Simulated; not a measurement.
No4+, configuration [Rn] 5f12 (the NIST ground configuration). Calculated with a radial shooting solver on a logarithmic mesh with Libxc functionals: scalar-relativistic Kohn-Sham, BLYP, spin-polarised, spherical densities, point nucleus; open shells are filled with parallel spins first (spin-orbit coupling, left out, can overturn this in heavy ions).

Unscreened Slater integrals over Kohn-Sham orbitals (cm^-1). They are taken over the spin-up orbitals.

integral    value
F0(5f,5f)  204880
F2(5f,5f)  102530
F4(5f,5f)   67330
F6(5f,5f)   49594
F0(5f,6p)  155170
F2(5f,6p)   66190
G2(5f,6p)   39343
G4(5f,6p)   29742
F0(5f,6s)  181030
G3(5f,6s)   53777
F0(6p,6p)  135000
F2(6p,6p)   74162
F0(6p,6s)  147990
G1(6p,6s)   89824
F0(6s,6s)  167930

Derived for the open shells (J is the average intra-shell exchange parameter used in DFT+U). 5f: F4/F2 = 0.657, F6/F2 = 0.484, J = (286 F2 + 195 F4 + 250 F6)/6435 = 8524 cm^-1.

The calculation behind this needed 0.52 s of wall time on one thread (processor not recorded).
